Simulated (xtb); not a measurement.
xtb input (GFN2-xTB):

```bash
xtb mol.xyz --gfn 2 --ohess tight --chrg 0 --uhf 0
```
mol.xyz:
```
3

Ga    -1.80580476    -0.00939083     0.06144896
O      0.02474381    -0.00904467     0.03837601
Ga     1.80482657     0.04106740    -0.03963665
```

Output:

```
           -------------------------------------------------
          |                Calculation Setup                |
           -------------------------------------------------

           -------------------------------------------------
          |                 G F N 2 - x T B                 |
           -------------------------------------------------

        Reference                      10.1021/acs.jctc.8b01176
      * Hamiltonian:
        H0-scaling (s, p, d)           1.850000    2.230000    2.230000
        zeta-weighting                 0.500000
      * Dispersion:
        s8                             2.700000
        a1                             0.520000
        a2                             5.000000
        s9                             5.000000
      * Repulsion:
        kExp                           1.500000    1.000000
        rExp                           1.000000
      * Coulomb:
        alpha                          2.000000
        third order                    shell-resolved
        anisotropic                    true
        a3                             3.000000
        a5                             4.000000
        cn-shift                       1.200000
        cn-exp                         4.000000
        max-rad                        5.000000

          ...................................................
          :                      SETUP                      :
          :.................................................:
          :  # basis functions                  24          :
          :  # atomic orbitals                  22          :
          :  # shells                            8          :
          :  # electrons                        12          :
          :  max. iterations                   250          :
          :  Hamiltonian                  GFN2-xTB          :
          :  restarted?                      false          :
          :  GBSA solvation                  false          :
          :  PC potential                    false          :
          :  electronic temp.          300.0000000     K    :
          :  accuracy                    1.0000000          :
          :  -> integral cutoff          0.2500000E+02      :
          :  -> integral neglect         0.1000000E-07      :
          :  -> SCF convergence          0.1000000E-05 Eh   :
          :  -> wf. convergence          0.1000000E-03 e    :
          :  Broyden damping             0.4000000          :
          :  net charge                          0          :
          :  unpaired electrons                  0          :
          ...................................................

 iter      E             dE          RMSdq      gap      omega  full diag
   1     -6.5851670 -0.658517E+01  0.103E+01    6.14       0.0  T
   2     -6.5965092 -0.113423E-01  0.763E+00    5.66       1.0  T
   3     -6.5967052 -0.196008E-03  0.357E+00    5.23       1.0  T
   4     -6.5969828 -0.277536E-03  0.114E+00    5.47       1.0  T
   5     -6.5973543 -0.371569E-03  0.869E-01    5.30       1.0  T
   6     -6.5975198 -0.165432E-03  0.410E-01    5.41       1.0  T
[...]
molecular quadrupole (traceless):
                xx          xy          yy          xz          yz          zz
 q only:        6.912       0.145      -3.459      -0.290      -0.004      -3.453
  q+dip:        7.327       0.154      -3.667      -0.308      -0.004      -3.660
   full:        4.919       0.103      -2.462      -0.207      -0.003      -2.457

           -------------------------------------------------
          |                Geometry Summary                 |
           -------------------------------------------------

      molecular mass/u    :      155.4455371
   center of mass at/Å    :        0.0079493       0.0075427       0.0200638
  moments of inertia/u·Å² :        0.1715099E-08   0.4559121E+03   0.4559121E+03
rotational constants/cm⁻¹ :        0.9828958E+10   0.3697562E-01   0.3697562E-01

 * 2 selected distances

     #   Z          #   Z                                           value/Å
     1  31 Ga       2   8 O                                       1.8080438 (min)
     2   8 O        3  31 Ga                                      1.8082800 (max)

 * 1 distinct bonds (by element types)

   Z      Z             #   av. dist./Å        max./Å        min./Å
   8 O   31 Ga          2     1.8081619     1.8082800     1.8080438

           -------------------------------------------------
          |               Frequency Printout                |
           -------------------------------------------------
 vibrational frequencies (cm⁻¹)
eigval :        0.00     0.00     0.00     0.00     0.00   139.34
eigval :      139.34   225.02   601.57
 reduced masses (amu)
   1: 64.19   2: 64.19   3: 64.19   4: 69.72   5: 69.72   6: 21.53   7: 21.53   8: 69.72
   9: 21.53
 IR intensities (km·mol⁻¹)
   1:  0.00   2:  0.00   3:  0.00   4:  0.00   5:  0.00   6: 30.48   7: 30.47   8:  0.00
   9:448.84
 Raman intensities (Ä⁴*amu⁻¹)
   1:  0.00   2:  0.00   3:  0.00   4:  0.00   5:  0.00   6:  0.00   7:  0.00   8:  0.00
   9:  0.00
 output can be read by thermo (or use thermo option).
 writing <g98.out> molden fake output.
 recommended (thermochemical) frequency scaling factor: 1.0
           -------------------------------------------------
          |             Thermodynamic Functions             |
           -------------------------------------------------

din symmetry found (for desy threshold:  0.10E+00) used in thermo

          ...................................................
          :                      SETUP                      :
          :.................................................:
          :  # frequencies                           4      :
          :  # imaginary freq.                       0      :
          :  linear?                              true      :
          :  only rotor calc.                    false      :
          :  symmetry                              din      :
          :  rotational number                       2      :
          :  scaling factor                  1.0000000      :
          :  rotor cutoff                   50.0000000 cm⁻¹ :
          :  imag. cutoff                  -20.0000000 cm⁻¹ :
          :.................................................:

    mode    ω/cm⁻¹     T·S(HO)/kcal·mol⁻¹    T·S(FR)/kcal·mol⁻¹   T·S(vib)
   ------------------------------------------------------------------------
       1    139.34    -0.83867 ( 98.37%)    -0.75281 (  1.63%)    -0.83727
       2    139.34    -0.83867 ( 98.37%)    -0.75281 (  1.63%)    -0.83727
       3    225.02    -0.57195 ( 99.76%)    -0.61088 (  0.24%)    -0.57204
   ------------------------------------------------------------------------
Note: The following floating-point exceptions are signalling: IEEE_DENORMAL
normal termination of xtb

   temp. (K)  partition function   enthalpy   heat capacity  entropy
                                   cal/mol     cal/K/mol   cal/K/mol   J/K/mol
 298.15  VIB   6.67                 1258.666      6.628      7.982
         ROT  0.280E+04              592.502      1.987     17.762
         INT  0.187E+05             1851.168      8.615     25.745
         TR   0.188E+28             1481.254      4.968     41.014
         TOT                        3332.4217    13.5830    66.7590   279.3197

       T/K    H(0)-H(T)+PV         H(T)/Eh          T*S/Eh         G(T)/Eh
   ------------------------------------------------------------------------
    298.15    0.531055E-02    0.782854E-02    0.317194E-01   -0.238908E-01
   ------------------------------------------------------------------------

         :::::::::::::::::::::::::::::::::::::::::::::::::::::
         ::                  THERMODYNAMIC                  ::
         :::::::::::::::::::::::::::::::::::::::::::::::::::::
         :: total free energy          -6.615931658170 Eh   ::
         ::.................................................::
         :: total energy               -6.592040839028 Eh   ::
         :: zero point energy           0.002517984595 Eh   ::
         :: G(RRHO) w/o ZPVE           -0.026408803738 Eh   ::
         :: G(RRHO) contrib.           -0.023890819143 Eh   ::
         :::::::::::::::::::::::::::::::::::::::::::::::::::::

optimized geometry written to: xtbopt.xyz

           -------------------------------------------------
          | TOTAL ENERGY               -6.592040839028 Eh   |
          | TOTAL ENTHALPY             -6.584212302389 Eh   |
          | TOTAL FREE ENERGY          -6.615931658170 Eh   |
          | GRADIENT NORM               0.000055280899 Eh/α |
          | HOMO-LUMO GAP               5.395671843958 eV   |
           -------------------------------------------------

------------------------------------------------------------------------
------------------------------------------------------------------------
 total:
 SCF:
 ANC optimizer:
 analytical hessian:
```
